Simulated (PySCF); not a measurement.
Series: Zn4O(carboxylate)6. Gas-phase values, no solvent. Each species was relaxed from one start; no search for lower structures was made at this level. Multiplicities of some members were assumed.

The numbers are results of PBE-D3(BJ)/def2-SVP in PySCF, not measurements. 

```tsv
species	HOMO (eV)	HOMO–LUMO gap (eV)
trifluoroacetate (Zn4O(CF3CO2)6)	-7.89	5.17
methacrylate (Zn4O(CH2=C(CH3)CO2)6)	-6.35	4.27
five methacrylates, one trifluoroacetate (Zn4O(CH2=C(CH3)CO2)5(CF3CO2))	-6.50	4.27
```
